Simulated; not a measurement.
Q: These are the eigenvalues of the occupied orbitals of an atom or ion with whole-number occupations (eV). All-electron calculation, scalar-relativistic Kohn-Sham, LB94 model potential, spin-polarised, spherical densities, finite nucleus; Fermi nuclear charge, rms radius of each element as measured or else 0.836 A^(1/3) + 0.57 fm. Program: a radial shooting solver on a logarithmic mesh with Libxc functionals.

1s down: -107741.6
1s up: -107741.6
2s up: -20254.68
2s down: -20254.52
2p up: -17091.93
2p down: -17091.82
3s up: -5365.827
3s down: -5365.648
3p up: -4479.538
3p down: -4479.355
3d up: -3668.871
3d down: -3668.541
4s up: -1634.490
4s down: -1634.060
4p up: -1344.571
4p down: -1344.268
4d up: -1038.271
4d down: -1038.068
4f up: -708.7851
4f down: -708.6780
5s down: -646.3537
5s up: -646.1397
5p up: -550.5603
5p down: -550.3944
5d up: -443.3409

Which element is it, and in what charge state? The configuration may be excited. Open shells, if any, are filled with parallel spins first.

A: Z = 89, actinium, charge +19: Ac19+ in [Xe] 4f14 5d2. The list shows which subshells hold electrons but not how many an open one holds; the 1s level, -3959.4 hartree, gives Z - s = 89.0 by -(Z - s)^2/2, which with screening and relativity narrows Z to a few neighbours, and the depths of the outer levels then fix element, charge and occupations together.

The run behind this took 0.27 s of wall time on one thread (processor not recorded).
